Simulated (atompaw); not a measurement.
# Ag (Z = 47): PAW (atompaw) pseudisation with PBEsol, scalar-relativistic reference atom.

* Element: silver (Ag)
* Generator: atompaw 4.2.0.5
* Type: PAW
* Functional: PBEsol
* Relativity: scalar-relativistic
* Frozen core: [Kr]
* Valence charge: 11
* Reference configuration: 4d8 5s0 5p0 (charge +3)
* Partial waves: 5s (bound, empty): rc 2.55 bohr; 5s channel at -1.1 Ry: rc 2.55 bohr; 5p (bound, empty): rc 2.55 bohr; 5p channel at 0.3 Ry: rc 2.55 bohr; 4d (bound): rc 2.55 bohr; 4d channel at -2.45 Ry: rc 2.55 bohr
* Local potential: vpsmatchnc scheme with l = 3 at 0 Ry, radius 2.30 bohr
* Core correction: smooth core density matched at 1.90 bohr
* Augmentation charge: besselshape compensation charge, radius 1.85 bohr; PAW radius 2.55 bohr; waves and projectors: custom polynom2 7 10 vanderbiltortho

All-electron outer shells of the reference configuration (PBEsol, scalar-relativistic, ld1.x):

| shell | level (eV) | outermost node (bohr) | outermost maximum (bohr) |
| --- | --- | --- | --- |
| 4p | -96.76 | 0.44 | 0.87 |
| 4d | -43.72 | 0.43 | 1.01 |
| 5s | -31.31 | 1.08 | 2.09 |
| 5p | -23.52 | 1.20 | 2.43 |

What the tests gave:

| Quantity | Value |
| --- | --- |
| Cutoffs needed | 35 Ry and 70 Ry (the cutoffs (Ry, on a coarse ladder) from which the occupation-weighted sum of valence levels, in a spherical-Bessel basis at the reference potential, stays within 10 and 1 mRy of its value at 400 Ry) |
| Ghost test | ghost states, extra bound levels that the all-electron valence spectrum of the same l lacks: s at -181.0 eV, p at -60.8 eV; a true bound ghost makes a file unfit for plane-wave use (spherical-Bessel basis up to 400 Ry, 20 bohr box) |
| Lowest eigenvalue of the overlap operator | 0.82 (s channel) |
| Overlap eigenvalues printed by atompaw (projector basis) | 0.0475, 0.0501, 6.19, 58.3, 125, 1.76e+04 |
| Share of each valence orbital outside the PAW sphere | 5s 34 %, 5p 54 %, 4d 2 % |

Generation and tests took about 1.8 s on one core of a shared server CPU.
